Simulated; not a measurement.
The numbers below are computed, except where a source is named.
Task: Coulomb parameter of the 5d shell of neutral platinum in the model configuration [Xe] 4f14 5d9 6s1, as a second difference U = [E(n + 0.5) + E(n - 0.5) - 2 E(n)] / (0.5)^2 with all orbitals relaxed. "Bare": the charge of the atom changes with n. "Screened": the 6s shell takes up the change at fixed total charge, which measures U(5d,5d) + U(6s,6s) - 2 U(5d,6s). Code: a radial shooting solver on a logarithmic mesh with Libxc functionals. Model: Dirac Kohn-Sham, PBE, spin-unpolarised, spherical densities, point nucleus; open shells are shared between the two j in proportion to 2j + 1. Estimate both.

Result: U(bare) = 9.315 eV, U(screened by 6s) = 0.982 eV. The step up makes a negative ion, whose loosely bound charge lowers the bare value.

Cost: 5 timed runs behind this took 0.18 to 0.19 s of wall time each (median 0.18 s), on one thread (processor not recorded).
